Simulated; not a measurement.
The numbers below are computed, except where a source is named.
Valence configurations of Ac II (all share [Rn]). Code: a radial shooting solver on a logarithmic mesh with Libxc functionals. Model: Dirac Kohn-Sham, LDA (Slater exchange, Perdew-Wang correlation), spin-unpolarised, spherical densities, point nucleus; open shells fill j = l - 1/2 first. Energies are relative to 7s2; eigenvalues in eV.

valence          E (eV)  e(5f5/2)  e(6d3/2)  e(7p1/2)  e(7s1/2)
7s2               0.000         -         -         -    -9.456
6d1 7s1           0.910         -    -7.832         -    -8.862
7s1 7p1           3.148         -         -    -6.782    -9.959
6d0.5 7s1.5       0.424         -    -8.246         -    -9.158
5f1 7s1           3.486    -4.039         -         -    -8.438
6d0.5 7s0.5 7p1   3.497         -    -8.907    -6.571    -9.671

NIST lists [Rn] 7s2 as the ground configuration; this level of theory agrees among the configurations tried. The energies are those of spherical spin-averaged densities, not of single terms.

Time and hardware: 6 timed runs behind this took 0.18 to 0.21 s of wall time each (median 0.2 s), on one thread (processor not recorded).
